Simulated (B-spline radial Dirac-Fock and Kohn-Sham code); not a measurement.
## Bh¹⁵⁺: eigenvalues, ΔSCF and the reference

System: the Bh¹⁵⁺ ion, 1s2 2s2 2p6 3s2 3p6 3d10 4s2 4p6 4d10 4f14 5s2 5p6 5d10 5f6 6s2 6p6 (tabulated as the ground configuration, which this calculation does not bear out).

The density-functional columns are spherical, spin-unpolarised Dirac-Kohn-Sham results without Breit or QED terms: −ε is minus the orbital energy of the initial state and ΔSCF the difference of two total energies. The reference in the last column comes from Dirac-Fock ΔSCF + Breit + QED. All numbers are from a radial B-spline solver, in eV; a selection of levels is shown. For the 1s level of heavy atoms much of the gap between ΔSCF and the reference is the Breit and QED part, -1273.5 eV here; for other levels the error of the functional can be larger.

```
level    LDA −ε  LDA ΔSCF  Dirac-Fock
   1s  169448.5  170469.8    169173.6
   2s   33936.8   34144.8     34121.2
2p1/2   33005.2   33284.1     33074.7
2p3/2   24625.3   24817.0     24793.9
   3s    9210.5    9278.3      9355.2
3p1/2    8761.1    8835.4      8870.9
3p3/2    6756.3    6816.4      6875.2
3d3/2    6048.3    6120.1      6139.9
3d5/2    5686.1    5753.9      5783.2
   4s    2787.3    2820.2      2879.8
4p1/2    2571.4    2604.8      2649.8
4p3/2    2009.2    2038.5      2086.0
4d3/2    1670.3    1700.4      1730.2
4d5/2    1575.1    1604.2      1634.6
4f5/2    1129.7    1160.9      1165.8
4f7/2    1102.1    1132.8      1138.9
   5s     918.8     937.8       960.7
5p1/2     824.3     843.0       858.2
5p3/2     663.8     680.7       699.8
5d3/2     523.5     539.7       545.3
5d5/2     499.0     514.9       520.9
   5f     328.8     343.3       341.2
   6s     367.8     379.5       382.9
6p1/2     330.7     341.9       339.5
6p3/2     285.9     295.9       293.8
```
